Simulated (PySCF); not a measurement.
A PySCF script (with the pyscf-properties extension) for the NMR shieldings of `C[SiH2]S[SiH2][GeH2][SiH3]`, CH₁₂GeSSi₃, on a GFN2-xTB geometry:

```python
import basis_set_exchange as bse
import numpy as np
from pyscf import gto, dft
from pyscf.prop import nmr

atoms = """
C    -3.063922    0.126153   -1.717733
Si   -1.920951   -0.212672   -0.254775
S    -0.983993    1.658705    0.213476
Si    0.340669    1.131141    1.825962
Ge    1.939302   -0.434385    1.125299
Si    2.916325   -0.474096   -1.010779
H    -3.588773   -0.776265   -2.015085
H    -2.504113    0.489662   -2.574742
H    -3.804069    0.880565   -1.467175
H    -0.863756   -1.173086   -0.585986
H    -2.643679   -0.660554    0.934947
H    -0.501631    0.654078    2.923967
H     0.897690    2.432154    2.176451
H     3.021134   -0.390040    2.189478
H     1.374349   -1.807757    1.444973
H     3.761294    0.705639   -1.200002
H     3.740506   -1.671210   -1.193187
H     1.874859   -0.471717   -2.040077
"""
names = dict.fromkeys(["C", "Si", "S", "Ge", "H"], "pcSseg-1")
basis = {el: gto.basis.parse(bse.get_basis(n, elements=[el], fmt="nwchem")) for el, n in names.items()}
mol = gto.M(atom=atoms, basis=basis, charge=0, verbose=0)
mf = dft.RKS(mol, xc="PBE0")
mf.grids.level = 2
mf.grids.alignment = dft.numint.BLKSIZE   # the property module wants whole blocks of grid points
mf.conv_tol = 1e-9
mf.kernel()

calc = nmr.RKS(mf)   # GIAO
C = mf.mo_coeff
Co = C[:, mf.mo_occ > 0]
resp = mf.gen_response(singlet=True, hermi=2)
def vind(x):   # induced exchange potential for any number of trial vectors
    d = np.einsum("pi,xij,qj->xpq", C, 2 * x.reshape(-1, C.shape[1], Co.shape[1]), Co, optimize=True)
    return np.einsum("xpq,pi,qj->xij", resp(d - d.transpose(0, 2, 1)), C, Co, optimize=True).ravel()
mo1, _ = nmr.rhf.solve_mo1(calc, with_cphf=vind)
sigma = calc.kernel(mo1)
for i, s in enumerate(sigma):   # ppm
    w = np.linalg.eigvalsh((s + s.T) / 2)
    print("%2d %-2s iso %8.1f  s11 %8.1f  s22 %8.1f  s33 %8.1f" % (i, mol.atom_pure_symbol(i), w.mean(), *w))
```

Problem. Give the expected output.

Solution. 
```
 0 C  iso    190.4  s11    184.3  s22    188.7  s33    198.3
 1 Si iso    376.8  s11    338.0  s22    372.4  s33    419.9
 2 S  iso    816.4  s11    771.2  s22    829.0  s33    848.9
 3 Si iso    394.9  s11    341.7  s22    399.4  s33    443.6
 4 Ge iso   1746.3  s11   1683.3  s22   1748.8  s33   1806.8
 5 Si iso    459.0  s11    445.1  s22    460.1  s33    471.7
 6 H  iso     31.4  s11     26.5  s22     27.8  s33     39.9
 7 H  iso     31.1  s11     26.2  s22     29.7  s33     37.5
 8 H  iso     31.1  s11     26.2  s22     29.0  s33     38.1
 9 H  iso     26.9  s11     21.7  s22     28.2  s33     30.9
10 H  iso     26.9  s11     22.8  s22     25.5  s33     32.4
11 H  iso     26.5  s11     21.7  s22     25.3  s33     32.6
12 H  iso     26.7  s11     21.9  s22     25.3  s33     32.9
13 H  iso     28.7  s11     21.5  s22     23.0  s33     41.5
14 H  iso     28.4  s11     21.8  s22     23.5  s33     39.9
15 H  iso     28.0  s11     24.1  s22     25.5  s33     34.5
16 H  iso     28.0  s11     24.1  s22     25.3  s33     34.7
17 H  iso     28.0  s11     23.2  s22     27.6  s33     33.1
```

These numbers come from an equivalent density-fitted implementation of the same equations, which agrees with the script to about 0.01 ppm for H and up to a few tenths of a ppm for heavy atoms, so last digits may differ.

Relativistic effects, spin–orbit coupling among them, are left out; they matter for Ge and for the light atoms bonded to it.

Size and cost of the density-fitted run: 214 basis functions, 87 s wall time on 1 thread of an Arm Neoverse N1, shared host; peak memory 1.1 GiB.
